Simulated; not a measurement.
Results of a calculation; reference values are marked as such.
The argon ion Ar4+, configuration [Ne] 3s2 3p2.

Level of theory: non-relativistic Kohn-Sham, revPBE, spin-polarised, spherical densities, point nucleus; open shells are filled with parallel spins first (a radial shooting solver on a logarithmic mesh with Libxc functionals).

Energy parts (eV):
part                      energy
total                 -14209.804
kinetic                14196.654
electron-nucleus      -32893.068
Hartree                 5273.551
exchange-correlation    -786.940

Orbitals (lengths in bohr, moments of r in powers of bohr; r(90%) holds 90 % of the orbital's charge):
| orbital | occ. | eigenvalue (eV) | <1/r> | r(90%) |
|---|---|---|---|---|
| 1s up | 1 | -3177.957 | 17.55 | 0.154 |
| 1s down | 1 | -3177.417 | 17.55 | 0.154 |
| 2s up | 1 | -362.8423 | 3.537 | 0.647 |
| 2s down | 1 | -362.3722 | 3.537 | 0.646 |
| 2p up | 3 | -298.1788 | 3.456 | 0.621 |
| 2p down | 3 | -297.4715 | 3.455 | 0.621 |
| 3s up | 1 | -82.8178 | 1.106 | 1.85 |
| 3s down | 1 | -79.0110 | 1.103 | 1.87 |
| 3p up | 2 | -66.9136 | 1.018 | 1.99 |
| 3p down | 0 | -63.2519 | 1.010 | 2.03 |
| 3d up | 0 | -43.6615 | 0.8222 | 2.33 |
| 3d down | 0 | -40.5124 | 0.8096 | 2.41 |
| 4s up | 0 | -31.5660 | 0.4843 | 4.01 |

The highest occupied level is 3p up at -66.914 eV. The density falls to 0.001 e/bohr^3 at r = 2.78 bohr. For comparison, the ionisation energy in NIST's Atomic Spectra Database is 74.8 eV (semi-empirical). In exact Kohn-Sham theory the highest level is minus the ionisation energy, but local and semilocal functionals leave it too shallow, through self-interaction and a potential that decays too fast; potentials with the right tail come closer. The spin density at the nucleus is -0.2609 e/bohr^3 (1s -0.4169, 2s 0.1486, 3s 0.0074), a Fermi contact field of -13.7 T.

Timing: the run behind this needed 0.14 s of wall time on one thread (processor not recorded).
